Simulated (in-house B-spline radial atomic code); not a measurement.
Inner levels of copernicium as electrons are removed. A shift is the extra binding of the orbital against the neutral atom ([Rn] 5f14 6d10 7s2). Computed with an all-electron radial atomic-structure program (B-spline basis): non-relativistic Hartree-Fock, average of the configuration, point nuclei.

For ions that NIST doesn't list, the configuration is carried over from the isoelectronic series.

This level leaves out relativity, spin-orbit splitting included, which matters for heavy ions.

| ion | configuration | shift of 4d (eV) | shift of 2p (eV) | shift of 3s (eV) | radius of 4d (bohr) | radius of 2p (bohr) | radius of 3s (bohr) | Σ<r²> (bohr²) | change of density at nucleus (bohr⁻³) |
| --- | --- | --- | --- | --- | --- | --- | --- | --- | --- |
| Cn49+ | [Kr] 4d10 4f14 5s2 5p1 | 1786.21 | 1932.65 | 1874.65 | 0.26419 | 0.047143 | 0.13685 | 3.553 | 868.39 |
| Cn50+ | [Kr] 4d10 4f14 5s2 | 1842.74 | 1997.57 | 1935.41 | 0.26387 | 0.047141 | 0.13683 | 3.2659 | 935.53 |
| Cn51+ | [Kr] 4d10 4f14 5s1 | 1899.82 | 2062.47 | 1995.88 | 0.26354 | 0.047139 | 0.13682 | 2.9867 | -417.48 |
| Cn52+ | [Kr] 4d10 4f14 | 1957.29 | 2127.9 | 2056.79 | 0.26321 | 0.047137 | 0.13682 | 2.7117 | -1799.9 |
| Cn53+ | [Kr] 4d10 4f13 | 2043.17 | 2236.52 | 2162.29 | 0.26192 | 0.047138 | 0.13674 | 2.6202 | -1705.53 |
| Cn54+ | [Kr] 4d10 4f12 | ? | ? | ? | ? | ? | ? | ? | ? |
| Cn55+ | [Kr] 4d10 4f11 | 2217.37 | 2458.02 | 2376.88 | 0.25937 | 0.04714 | 0.13657 | 2.4442 | -1510.52 |
| Cn56+ | [Kr] 4d10 4f10 | 2305.68 | 2570.9 | 2485.94 | 0.2581 | 0.047141 | 0.13649 | 2.3594 | -1409.84 |
| Cn57+ | [Kr] 4d10 4f9 | ? | ? | ? | ? | ? | ? | ? | ? |
| Cn58+ | [Kr] 4d10 4f8 | 2484.72 | 2800.9 | 2707.59 | 0.2556 | 0.047143 | 0.13631 | 2.1961 | -1202.21 |
| Cn59+ | [Kr] 4d10 4f7 | 2575.43 | 2918.01 | 2820.15 | 0.25436 | 0.047144 | 0.13621 | 2.1173 | -1095.26 |
| Cn60+ | [Kr] 4d10 4f6 | ? | ? | ? | ? | ? | ? | ? | ? |
| Cn61+ | [Kr] 4d10 4f5 | 2759.26 | 3156.46 | 3048.72 | 0.2519 | 0.047146 | 0.13601 | 1.9655 | -875.03 |
| Cn62+ | [Kr] 4d10 4f4 | 2852.36 | 3277.79 | 3164.7 | 0.25069 | 0.047147 | 0.13591 | 1.8922 | -761.76 |
| Cn63+ | [Kr] 4d10 4f3 | 2946.25 | 3400.52 | 3281.82 | 0.24949 | 0.047148 | 0.1358 | 1.8206 | -646.39 |
| Cn64+ | [Kr] 4d10 4f2 | 3040.93 | 3524.65 | 3400.06 | 0.24829 | 0.047149 | 0.1357 | 1.7507 | -528.93 |
| Cn65+ | [Kr] 4d10 4f1 | 3136.39 | 3650.18 | 3519.41 | 0.2471 | 0.047149 | 0.13559 | 1.6824 | -409.37 |

Task: Fill in the row of Cn54+.

Result: shift of 4d (eV): 2129.86; shift of 2p (eV): 2346.56; shift of 3s (eV): 2268.99; radius of 4d (bohr): 0.26064; radius of 2p (bohr): 0.047139; radius of 3s (bohr): 0.13666; Σ<r²> (bohr²): 2.5311; change of density at nucleus (bohr⁻³): -1609.08.

Task: Fill in the row of Cn57+.

Result: shift of 4d (eV): 2394.8; shift of 2p (eV): 2685.19; shift of 3s (eV): 2596.18; radius of 4d (bohr): 0.25684; radius of 2p (bohr): 0.047142; radius of 3s (bohr): 0.1364; Σ<r²> (bohr²): 2.2767; change of density at nucleus (bohr⁻³): -1307.09.

Task: Fill in the row of Cn60+.

Result: shift of 4d (eV): 2666.95; shift of 2p (eV): 3036.54; shift of 3s (eV): 2933.86; radius of 4d (bohr): 0.25313; radius of 2p (bohr): 0.047145; radius of 3s (bohr): 0.13611; Σ<r²> (bohr²): 2.0405; change of density at nucleus (bohr⁻³): -986.19.

Time and hardware: 18 timed runs behind this took 0.05 to 0.18 s of wall time each (median 0.09 s), on one thread (processor not recorded).
